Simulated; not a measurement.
Results of a calculation; reference values are marked as such.
Effect of the nuclear size on neutral tennessine, [Rn] 5f14 6d10 7s2 7p5. Level of theory: Dirac Kohn-Sham, exchange-only LDA, spin-unpolarised, spherical densities, finite nucleus; open shells are shared between the two j in proportion to 2j + 1; Fermi nuclear charge, rms radius 6.13 fm (a radial shooting solver on a logarithmic mesh with Libxc functionals). The rms radius is varied about that value; shifts are against it.

rms radius (fm)  total energy shift (eV)  density at nucleus (e/bohr^3)  1s1/2 shift (meV)  2s1/2 shift (meV)  6s1/2 shift (meV)  6p1/2 shift (meV)  7s1/2 shift (meV)  7p1/2 shift (meV)  7p3/2 shift (meV)
5.2218                             -1260                      6.531e+07            -436000             -99100               -563               -103              -92.2              -10.8               3.35
5.6815                              -622                       5.98e+07            -215000             -48700               -277              -50.7              -45.3              -5.32               1.65
6.1289                                 0                      5.524e+07              0.000              0.000              0.000              0.000              0.000              0.000              0.000
6.4782                               484                      5.212e+07             167000              37900                215               39.6               35.2               4.16              -1.29
7.5814                              2010                      4.419e+07             693000             157000                890                165                145               17.3              -5.37

Slopes of the eigenvalues against <r^2> in GHz/fm^2, as finite differences over the two radii next to the reference (eigenvalue slopes, not the field-shift constants of lines): 1s1/2 9530000, 2s1/2 2160000, 6s1/2 12300, 6p1/2 2260, 7s1/2 2010, 7p1/2 237, 7p3/2 -73.5.

Cost: 5 timed runs behind this needed 0.21 to 0.22 s of wall time each (median 0.21 s), on one thread (processor not recorded).
